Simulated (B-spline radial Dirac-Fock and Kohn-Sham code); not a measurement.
# Ac: eigenvalues, ΔSCF and the reference

System: atomic actinium, configuration 1s2 2s2 2p6 3s2 3p6 3d10 4s2 4p6 4d10 4f14 5s2 5p6 5d10 6s2 6p6 6d3 (an excited configuration).

The density-functional columns are spherical, spin-unpolarised Dirac-Kohn-Sham results without Breit or QED terms: −ε is minus the orbital energy of the initial state and ΔSCF the difference of two total energies. The reference in the last column comes from Dirac-Fock energy differences between relaxed states, corrected for Breit and QED terms. All numbers are from a radial B-spline solver, in eV; a selection of levels is shown. The Kohn-Sham columns are given as differences from the reference. For the 1s level of heavy atoms much of the gap between ΔSCF and the reference is the Breit and QED part, -655.2 eV here; for other levels the error of the functional can be larger.

| level | LDA −ε − DF | LDA ΔSCF − DF | Dirac-Fock |
| --- | --- | --- | --- |
| 1s | -80.5 | +647.8 | 106756.5 |
| 2s | -182.2 | -44.1 | 19856.9 |
| 2p1/2 | -114.4 | +66.5 | 19086.7 |
| 2p3/2 | -148.7 | -5.8 | 15874.9 |
| 3s | -110.1 | -68.9 | 5014.0 |
| 3p1/2 | -86.9 | -42.1 | 4667.4 |
| 3p3/2 | -87.8 | -49.1 | 3927.3 |
| 3d3/2 | -63.5 | -16.5 | 3376.3 |
| 3d5/2 | -66.1 | -21.2 | 3225.8 |
| 4s | -64.7 | -46.6 | 1280.8 |
| 4p1/2 | -54.6 | -36.5 | 1125.9 |
| 4p3/2 | -53.5 | -36.9 | 934.7 |
| 4d3/2 | -39.1 | -22.5 | 685.6 |
| 4d5/2 | -39.0 | -22.8 | 650.1 |
| 4f5/2 | -18.1 | -1.6 | 321.4 |
| 4f7/2 | -18.5 | -2.1 | 312.8 |
| 5s | -23.5 | -14.7 | 283.4 |
| 5p1/2 | -17.9 | -9.4 | 223.0 |
| 5p3/2 | -18.3 | -10.6 | 180.5 |
| 5d3/2 | -7.1 | -0.3 | 89.18 |
| 5d5/2 | -7.1 | -0.5 | 82.97 |
| 6s | -6.4 | -2.1 | 45.51 |
| 6p1/2 | -3.3 | +0.6 | 27.24 |
| 6p3/2 | -3.1 | +0.5 | 20.40 |
| 6d | -1.2 | +1.3 | 2.86 |

Values without a named source are computed, but for edge energies of neutral atoms, which are taken from tables.
